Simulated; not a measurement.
Reactions of `CO[SiH](F)OC`.

Isolated molecules relaxed with PBE0-D4/def2-TZVP; ΔE leaves out vibrations. CBS: MP2 limit from def2 TZ/QZ plus the TZ coupled-cluster correction, frozen cores. This one scheme is used for every species. Functionals use def2-TZVPP. Elements past krypton have def2 core potentials. For Br, Ge, Se, Te outer-core shells are correlated without core-valence functions, which leaves a few kJ/mol of doubt a bond. Scalar relativity is left out up to krypton. One conformer a species, not always the lowest. Close contacts that the SMILES don't draw, and that count in the energies: Cl···Al 2.55 Å in `C[O][AlH][CH2]Cl`.

| reaction | r2SCAN-D4 (kJ/mol) | PBE-D4 (kJ/mol) | ωB97M-V (kJ/mol) |
| --- | --- | --- | --- |
| `CO[SiH](F)OC` + `[AlH2][CH2]Cl` → `CO[SiH2]F` + `C[O][AlH][CH2]Cl` | -35 | -35 | -29 |
| `CO[SiH](F)OC` + `C#CC` → `CO[SiH](C)F` + `C#COC` | 163 | 149 | 166 |
| `CO[SiH](F)OC` + `O=CC=O` → `CC(=O)C=O` + `CO[SiH](O)F` | -97 | -93 | -93 |
| `CO[SiH](F)OC` + `C[SeH]` → `CO[SiH](F)[Se]C` + CH₃OH | 58 | 44 | 61 |
| `CO[SiH](F)OC` + `CB(S)Br` → `CSB(C)Br` + `CO[SiH](O)F` | -55 | -56 | -53 |
| `CO[SiH](F)OC` + `[GeH3][TeH]` → `C[Te][GeH3]` + `CO[SiH](O)F` | -58 | -59 | -56 |

**Question.** Give the CCSD(T)/CBS values in the same order. (Best estimate.)

**Answer.** The program gave: -29, 175, -94, 57, -57, -65 kJ/mol.

Largest T1 diagnostic: 0.016, for `O=CC=O`.

Wall-clock times of runs on species here: PBE0-D4/def2-TZVP vibrational analysis (12 runs), 13 s to 2.8 min each. They ran on 2 to 4 threads of various AMD EPYC, Arm Neoverse and Intel Xeon processors (where recorded), plus one NVIDIA H100 GPU for one of the runs. Some shared hosts and GPUs; development build.
